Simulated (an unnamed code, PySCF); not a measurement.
H₃BOS (SMILES OBS), singlet, geometry from GFN2-xTB, with bond 2-1 at 1.4 times its length. Base run: CASSCF(2,2)/cc-pVDZ (PySCF).

Here is a job for PySCF.
```python
from pyscf import gto, scf, mcscf
import numpy

mol = gto.Mole()
mol.atom = '''
    B    -0.509257    0.204124   -0.615261
    H    -1.553610   -0.449029   -1.688195
    O    -0.326063    1.516316   -0.638030
    H     0.281041    1.927719   -0.019897
    S     0.317773   -0.924218    0.524294
    H     1.044600   -0.028965    1.193380
'''
mol.basis = 'cc-pvdz'
mol.charge = 0
mol.spin = 0
mol.verbose = 3
mol.build()

mf = scf.RHF(mol)
mf.kernel()
mc = mcscf.CASSCF(mf, 2, 2)
mc.fix_spin_(ss=0.0)
mc.kernel()
occ = numpy.linalg.eigvalsh(mc.fcisolver.make_rdm1(mc.ci, mc.ncas, mc.nelecas))[::-1]
ss = mc.fcisolver.spin_square(mc.ci, mc.ncas, mc.nelecas)[0]
print('natural occupations', occ.round(4), ' <S^2>', round(ss, 4))
```

Programs used: unnamed code, PySCF; a row that names a program was run with it.

Variants of this job, named by their change:

```json
[
 {"change": "base", "ΔE vs base (kcal/mol)": "0.000", "natural occupations": "1.99 0.01", "<S^2> of the state": "0.00"},
 {"change": "orbitals = fixed (CASCI); correction = SC-NEVPT2", "ΔE vs base (kcal/mol)": "-258.4", "natural occupations": "2.00 0.00", "<S^2> of the state": "0.00"},
 {"change": "code = unnamed; correction = SC-NEVPT2, all electrons", "ΔE vs base (kcal/mol)": "…", "natural occupations": "-", "<S^2> of the state": "-"},
 {"change": "code = unnamed", "ΔE vs base (kcal/mol)": "…", "natural occupations": "-", "<S^2> of the state": "-"},
 {"change": "correction = SC-NEVPT2", "ΔE vs base (kcal/mol)": "-258.4", "natural occupations": "1.99 0.01", "<S^2> of the state": "0.00"},
 {"change": "active space = 10 electrons, 9 orbitals", "ΔE vs base (kcal/mol)": "-50.54", "natural occupations": "2.00 1.98 1.98 1.98 1.95 0.05 0.02 0.02 0.02", "<S^2> of the state": "0.00"},
 {"change": "conv_tol = 1e-5", "ΔE vs base (kcal/mol)": "0.001", "natural occupations": "1.99 0.01", "<S^2> of the state": "0.00"},
 {"change": "state_average = 2 states", "ΔE vs base (kcal/mol)": "…", "natural occupations": "-", "<S^2> of the state": "-"},
 {"change": "orbitals = fixed (CASCI)", "ΔE vs base (kcal/mol)": "4.66", "natural occupations": "2.00 0.00", "<S^2> of the state": "0.00"},
 {"change": "start = MP2 natural orbitals", "ΔE vs base (kcal/mol)": "-1.02", "natural occupations": "1.98 0.02", "<S^2> of the state": "0.00"},
 {"change": "solver = newton", "ΔE vs base (kcal/mol)": "0.000", "natural occupations": "1.99 0.01", "<S^2> of the state": "0.00"}
]
```

**Question.** Complete the blanks.

**Answer.** 
- code = unnamed; correction = SC-NEVPT2, all electrons, ΔE vs base (kcal/mol): -261.6
- code = unnamed, ΔE vs base (kcal/mol): -10.47
- state_average = 2 states, ΔE vs base (kcal/mol): 7.21

Active orbitals are taken around the Fermi level unless the row says otherwise; CASSCF can end in different local minima, and two programs can end on different orbitals. State-averaged rows give the lowest state.
